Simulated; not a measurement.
Fl, configuration [Rn] 5f14 6d10 7s2 7p2 (a chosen configuration; the ground configuration is not known).

Method: Dirac Kohn-Sham, PBEsol, spin-unpolarised, spherical densities, finite nucleus; open shells fill j = l - 1/2 first; Fermi nuclear charge, rms radius 6.1 fm (estimated from 0.836 A^(1/3) + 0.57 fm); computed with a radial shooting solver on a logarithmic mesh with Libxc functionals.

Energy parts (hartree):
| part | energy |
|---|---|
| total | -49734.9977 |
| kinetic | 72486.9939 |
| electron-nucleus | -139127.6041 |
| Hartree | 17623.9513 |
| exchange-correlation | -718.3388 |

Orbitals (lengths in bohr, moments of r in powers of bohr; <r^-3> diverges for s and p1/2; r(max) is where P^2 peaks; r(90%) holds 90 % of the orbital's charge):
[
 {"orbital": "1s1/2", "occ.": "2", "eigenvalue (hartree)": "-7381.316", "r(90%)": "0.0182", "r(max)": "0.005023", "<r^-3>": "-", "<r^4>": "5.572e-08", "small-component weight": "2.15e-01"},
 {"orbital": "2s1/2", "occ.": "2", "eigenvalue (hartree)": "-1512.944", "r(90%)": "0.0631", "r(max)": "0.03343", "<r^-3>": "-", "<r^4>": "6.580e-06", "small-component weight": "5.35e-02"},
 {"orbital": "2p1/2", "occ.": "2", "eigenvalue (hartree)": "-1478.110", "r(90%)": "0.0529", "r(max)": "0.02144", "<r^-3>": "-", "<r^4>": "3.362e-06", "small-component weight": "5.44e-02"},
 {"orbital": "2p3/2", "occ.": "4", "eigenvalue (hartree)": "-1036.869", "r(90%)": "0.0713", "r(max)": "0.03385", "<r^-3>": "79430", "<r^4>": "0.00001081", "small-component weight": "4.03e-02"},
 {"orbital": "3s1/2", "occ.": "2", "eigenvalue (hartree)": "-406.9790", "r(90%)": "0.154", "r(max)": "0.09664", "<r^-3>": "-", "<r^4>": "0.0002386", "small-component weight": "1.88e-02"},
 {"orbital": "3p1/2", "occ.": "2", "eigenvalue (hartree)": "-389.0790", "r(90%)": "0.146", "r(max)": "0.08754", "<r^-3>": "-", "<r^4>": "0.0001902", "small-component weight": "1.90e-02"},
 {"orbital": "3p3/2", "occ.": "4", "eigenvalue (hartree)": "-282.0845", "r(90%)": "0.180", "r(max)": "0.1115", "<r^-3>": "21780", "<r^4>": "0.0004404", "small-component weight": "1.48e-02"},
 {"orbital": "3d3/2", "occ.": "4", "eigenvalue (hartree)": "-253.1917", "r(90%)": "0.159", "r(max)": "0.08411", "<r^-3>": "3953", "<r^4>": "0.0002636", "small-component weight": "1.47e-02"},
 {"orbital": "3d5/2", "occ.": "6", "eigenvalue (hartree)": "-235.3405", "r(90%)": "0.167", "r(max)": "0.08990", "<r^-3>": "2586", "<r^4>": "0.0003246", "small-component weight": "1.38e-02"},
 {"orbital": "4s1/2", "occ.": "2", "eigenvalue (hartree)": "-117.2002", "r(90%)": "0.319", "r(max)": "0.2143", "<r^-3>": "-", "<r^4>": "0.004473", "small-component weight": "7.37e-03"},
 {"orbital": "4p1/2", "occ.": "2", "eigenvalue (hartree)": "-108.2457", "r(90%)": "0.316", "r(max)": "0.2081", "<r^-3>": "-", "<r^4>": "0.004265", "small-component weight": "7.32e-03"},
 {"orbital": "4p3/2", "occ.": "4", "eigenvalue (hartree)": "-77.58587", "r(90%)": "0.377", "r(max)": "0.2518", "<r^-3>": "6440", "<r^4>": "0.008748", "small-component weight": "5.71e-03"},
 {"orbital": "4d3/2", "occ.": "4", "eigenvalue (hartree)": "-63.48132", "r(90%)": "0.373", "r(max)": "0.2378", "<r^-3>": "1148", "<r^4>": "0.008222", "small-component weight": "5.47e-03"},
 {"orbital": "4d5/2", "occ.": "6", "eigenvalue (hartree)": "-58.63029", "r(90%)": "0.389", "r(max)": "0.2489", "<r^-3>": "722.3", "<r^4>": "0.009736", "small-component weight": "5.15e-03"},
 {"orbital": "4f5/2", "occ.": "6", "eigenvalue (hartree)": "-40.14071", "r(90%)": "0.370", "r(max)": "0.2028", "<r^-3>": "197.7", "<r^4>": "0.007844", "small-component weight": "4.80e-03"},
 {"orbital": "4f7/2", "occ.": "8", "eigenvalue (hartree)": "-38.70500", "r(90%)": "0.377", "r(max)": "0.2074", "<r^-3>": "178.3", "<r^4>": "0.008483", "small-component weight": "4.66e-03"},
 {"orbital": "5s1/2", "occ.": "2", "eigenvalue (hartree)": "-30.88948", "r(90%)": "0.616", "r(max)": "0.4258", "<r^-3>": "-", "<r^4>": "0.06393", "small-component weight": "2.82e-03"},
 {"orbital": "5p1/2", "occ.": "2", "eigenvalue (hartree)": "-26.81779", "r(90%)": "0.629", "r(max)": "0.4286", "<r^-3>": "-", "<r^4>": "0.06898", "small-component weight": "2.72e-03"},
 {"orbital": "5p3/2", "occ.": "4", "eigenvalue (hartree)": "-17.91574", "r(90%)": "0.750", "r(max)": "0.5101", "<r^-3>": "1863", "<r^4>": "0.1399", "small-component weight": "2.06e-03"},
 {"orbital": "5d3/2", "occ.": "4", "eigenvalue (hartree)": "-11.94226", "r(90%)": "0.804", "r(max)": "0.5255", "<r^-3>": "301.9", "<r^4>": "0.1819", "small-component weight": "1.82e-03"},
 {"orbital": "5d5/2", "occ.": "6", "eigenvalue (hartree)": "-10.69853", "r(90%)": "0.840", "r(max)": "0.5480", "<r^-3>": "185.8", "<r^4>": "0.2172", "small-component weight": "1.69e-03"},
 {"orbital": "5f5/2", "occ.": "6", "eigenvalue (hartree)": "-3.61357", "r(90%)": "1.000", "r(max)": "0.5841", "<r^-3>": "38.59", "<r^4>": "0.4353", "small-component weight": "1.26e-03"},
 {"orbital": "5f7/2", "occ.": "8", "eigenvalue (hartree)": "-3.34254", "r(90%)": "1.02", "r(max)": "0.5962", "<r^-3>": "34.19", "<r^4>": "0.4800", "small-component weight": "1.21e-03"},
 {"orbital": "6s1/2", "occ.": "2", "eigenvalue (hartree)": "-5.80825", "r(90%)": "1.24", "r(max)": "0.8380", "<r^-3>": "-", "<r^4>": "1.066", "small-component weight": "8.64e-04"},
 {"orbital": "6p1/2", "occ.": "2", "eigenvalue (hartree)": "-4.29781", "r(90%)": "1.33", "r(max)": "0.8754", "<r^-3>": "-", "<r^4>": "1.388", "small-component weight": "7.69e-04"},
 {"orbital": "6p3/2", "occ.": "4", "eigenvalue (hartree)": "-2.36349", "r(90%)": "1.66", "r(max)": "1.067", "<r^-3>": "377.8", "<r^4>": "3.377", "small-component weight": "5.10e-04"},
 {"orbital": "6d3/2", "occ.": "4", "eigenvalue (hartree)": "-0.62740", "r(90%)": "2.23", "r(max)": "1.257", "<r^-3>": "39.99", "<r^4>": "11.12", "small-component weight": "3.08e-04"},
 {"orbital": "6d5/2", "occ.": "6", "eigenvalue (hartree)": "-0.47037", "r(90%)": "2.43", "r(max)": "1.335", "<r^-3>": "22.61", "<r^4>": "15.88", "small-component weight": "2.64e-04"},
 {"orbital": "7s1/2", "occ.": "2", "eigenvalue (hartree)": "-0.48598", "r(90%)": "3.22", "r(max)": "1.907", "<r^-3>": "-", "<r^4>": "47.41", "small-component weight": "1.38e-04"},
 {"orbital": "7p1/2", "occ.": "2", "eigenvalue (hartree)": "-0.18174", "r(90%)": "4.25", "r(max)": "2.249", "<r^-3>": "-", "<r^4>": "145.6", "small-component weight": "8.20e-05"},
 {"orbital": "7p3/2", "occ.": "0", "eigenvalue (hartree)": "-0.04964", "r(90%)": "6.92", "r(max)": "3.236", "<r^-3>": "18.13", "<r^4>": "1033", "small-component weight": "3.03e-05"}
]

The highest occupied level is 7p1/2 at -4.945 eV. The density falls to 0.001 e/bohr^3 at r = 4.44 bohr.

Run on one thread of a shared host, so times are rough (Arm Neoverse N1): 0.31 s of CPU time, 0.31 s wall, 15 iterations on 2440 mesh points.
